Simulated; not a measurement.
Cm, 96 electrons, occupied as [Rn] 5f7 6d1 7s2.

Method: Dirac Kohn-Sham, PBE, spin-unpolarised, spherical densities, point nucleus; open shells fill j = l - 1/2 first; computed with a radial shooting solver on a logarithmic mesh with Libxc functionals.

Energy parts (eV):
| part | energy |
|---|---|
| total | -853527.15 |
| kinetic | 1074981.53 |
| electron-nucleus | -2230384.92 |
| Hartree | 315987.75 |
| exchange-correlation | -14111.51 |

Orbitals (lengths in bohr, moments of r in powers of bohr; <r^-3> diverges for s and p1/2):
1s1/2: occ. 2; eigenvalue (eV) -128641.8; <1/r> 133.4; <r> 0.01278
2s1/2: occ. 2; eigenvalue (eV) -24421.09; <1/r> 34.02; <r> 0.05281
2p1/2: occ. 2; eigenvalue (eV) -23569.77; <1/r> 33.86; <r> 0.04253
2p3/2: occ. 4; eigenvalue (eV) -18825.15; <1/r> 23.94; <r> 0.05334; <r^-3> 41290
3s1/2: occ. 2; eigenvalue (eV) -6249.948; <1/r> 12.30; <r> 0.1378
3p1/2: occ. 2; eigenvalue (eV) -5864.942; <1/r> 12.17; <r> 0.1292
3p3/2: occ. 4; eigenvalue (eV) -4759.325; <1/r> 9.546; <r> 0.1486; <r^-3> 10440
3d3/2: occ. 4; eigenvalue (eV) -4164.131; <1/r> 9.450; <r> 0.1278; <r^-3> 1865
3d5/2: occ. 6; eigenvalue (eV) -3945.690; <1/r> 8.946; <r> 0.1334; <r^-3> 1398
4s1/2: occ. 2; eigenvalue (eV) -1633.841; <1/r> 5.272; <r> 0.2984
4p1/2: occ. 2; eigenvalue (eV) -1458.580; <1/r> 5.152; <r> 0.2961
4p3/2: occ. 4; eigenvalue (eV) -1164.138; <1/r> 4.251; <r> 0.3337; <r^-3> 2820
4d3/2: occ. 4; eigenvalue (eV) -889.6354; <1/r> 4.075; <r> 0.3287; <r^-3> 477.4
4d5/2: occ. 6; eigenvalue (eV) -836.3622; <1/r> 3.898; <r> 0.3397; <r^-3> 347.8
4f5/2: occ. 6; eigenvalue (eV) -474.9582; <1/r> 3.647; <r> 0.3250; <r^-3> 88.17
4f7/2: occ. 8; eigenvalue (eV) -460.5758; <1/r> 3.580; <r> 0.3304; <r^-3> 82.04
5s1/2: occ. 2; eigenvalue (eV) -371.5266; <1/r> 2.368; <r> 0.6137
5p1/2: occ. 2; eigenvalue (eV) -301.4239; <1/r> 2.253; <r> 0.6353
5p3/2: occ. 4; eigenvalue (eV) -228.1709; <1/r> 1.914; <r> 0.7150; <r^-3> 698.2
5d3/2: occ. 4; eigenvalue (eV) -126.2194; <1/r> 1.694; <r> 0.7900; <r^-3> 99.80
5d5/2: occ. 6; eigenvalue (eV) -115.2977; <1/r> 1.625; <r> 0.8176; <r^-3> 71.50
6s1/2: occ. 2; eigenvalue (eV) -55.2885; <1/r> 0.9956; <r> 1.348
6p1/2: occ. 2; eigenvalue (eV) -34.6372; <1/r> 0.8814; <r> 1.505
6p3/2: occ. 4; eigenvalue (eV) -22.8393; <1/r> 0.7332; <r> 1.763; <r^-3> 105.4
5f5/2: occ. 6; eigenvalue (eV) -6.8931; <1/r> 1.099; <r> 1.223; <r^-3> 8.945
5f7/2: occ. 1; eigenvalue (eV) -5.5145; <1/r> 1.066; <r> 1.266; <r^-3> 8.036
7s1/2: occ. 2; eigenvalue (eV) -4.4468; <1/r> 0.3259; <r> 3.850
6d3/2: occ. 1; eigenvalue (eV) -2.2305; <1/r> 0.4273; <r> 3.088; <r^-3> 5.441
6d5/2: occ. 0; eigenvalue (eV) -1.6784; <1/r> 0.3908; <r> 3.387; <r^-3> 3.400

The highest occupied level is 6d3/2 at -2.230 eV. Summed over all electrons, <r^2> = 97.44 bohr^2, which gives a Langevin (diamagnetic) susceptibility term of -77.2 x 10^-6 cm^3/mol. For comparison, the ionisation energy in NIST's Atomic Spectra Database is 5.992 eV (measured). In exact Kohn-Sham theory the highest level is minus the ionisation energy, but local and semilocal functionals leave it too shallow, through self-interaction and a potential that decays too fast; potentials with the right tail come closer.

Beside tabulated values, note that spin-unpolarised runs miss the spin-polarisation part of the exchange energy of open shells.

Timing: the calculation behind this took 0.24 s on one thread (processor not recorded).
